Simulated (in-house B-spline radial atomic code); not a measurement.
**RPA and G0W0 on LC-wPBE: Rn**

Configuration [Xe] 4f14 5d10 6s2 6p6, mean-field start LC-wPBE. Computed with a B-spline radial code for spherical atoms: all electrons, scalar-relativistic (spin-free one-electron X2C), finite nucleus, each spin shell either full or empty, empty states to l = 9 with an (l + 1/2)⁻⁴ tail; G0W0 by contour deformation at full frequency.

Without the two-electron picture change, the correlation of inner shells comes somewhat too large for so heavy an element.

Spin-orbit coupling, left out, splits p levels strongly here.

Command:
```bash
python run_gw.py task.json out
```
Settings (radii: box in bohr, nucleus in fm):
```
Z                        86
electrons                86
configuration            [Xe] 4f14 5d10 6s2 6p6
hamiltonian              x2c
method                   lc_wpbe
lmax                     9
rms_radius               5.6915
spin_polarised           False
box_radius               40
intervals                72
```

Time taken, with all properties: 4.5 s on 1 thread of AMD EPYC 9R45 96-Core Processor (Zen 5) (shared host).

Energies (hartree):

```tsv
term	value
mean-field total	-23562.58151
Hartree-Fock functional on these orbitals	-23556.10257
direct second order	-8.4877
second-order exchange	2.0882
SOSEX correction	1.9803
```

**Question.** What is the RPA correlation energy, and what remains with SOSEX?

**Answer.** RPA gives -7.5286 hartree (-2.38 eV per electron); RPA + SOSEX gives -5.5484, and the second-order doubles -6.3994 hartree (no singles). SOSEX takes back 26 % of the RPA value.

Quasi-particle levels (eV):

```json
{"level": "6p", "occupied": "yes", "mean field": "-11.580", "Σx - vxc": "0.15", "Σc": "?", "QP weight": "?", "G0W0": "?"}
```

G0W0 = mean field + (Σx - vxc) + Σc, with Σc (partial-wave tail included) taken at the quasi-particle energy. Only the outer levels were computed. Levels of low weight are left out.

**Question.** Where does G0W0 put 6p?

**Answer.** At -12.127 eV, with Σc = -0.69 eV and a quasi-particle weight of 0.939. The tabulated removal energy is 10.748 eV (NIST, measured); the calculation leaves out spin-orbit coupling, Breit and QED terms, and what these don't explain is the method's own error.
